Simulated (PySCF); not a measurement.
# State search for GeAt

Unrestricted PBE0; PySCF, scalar-relativistic core potentials, basis sets Ge aug-cc-pVDZ-PP with ECP10, At aug-cc-pVDZ-PP with ECP60. Outer shells of the fragments: Ge 3d10 4s2 4p2; At 5d10 6s2 6p5.

Followed along the bond (rough minima from three points):

```csv
2Ms+1,unpaired,⟨S²⟩ at the start,R at minimum (Å),Te (eV)
2,π ↑,0.75,2.64,0.00
4,"σ ↑, π ↑↑",3.76,none in the scan,≤ 2.70
```

Solutions found at the starting distance of 2.585 Å, counted from the lowest of them; the search is not exhaustive and high or unbound solutions are not listed, so other states can lie among these:

```csv
2Ms+1,unpaired,term,E (eV),⟨S²⟩,⟨Lz²⟩,μ (D)
2,π ↑,²Π,0.00,0.75,1.01,-0.95
2,σ ↑,²Σ⁺,2.35,0.75,0.00,-1.18
4,"σ ↑, π ↑↑",⁴Σ⁻,2.76,3.76,0.00,0.88
4,π ↑↑↑,⁴Π,3.12,3.76,1.00,3.39
2,"σ ↓, π ↑↑",mixed,3.32,1.77,0.00,1.28
2,π ↑↑↓,mixed,3.43,1.76,3.02,3.43
```

A term symbol is given only where ⟨S²⟩ and ⟨Lz²⟩ are close to those of a pure state; real π, δ and φ orbitals otherwise mix terms. A positive dipole means Ge(−)At(+).

These are scalar-relativistic numbers at best; spin–orbit coupling would shift them, the dissociation energy most. Counting both spins, an empty level lies below a filled one in some of these solutions, because spin and occupation are held.

The PySCF run behind this (2 atoms in its input) took 18 s of wall time on one thread of Arm Neoverse N1. The host was shared, so the time is rough.
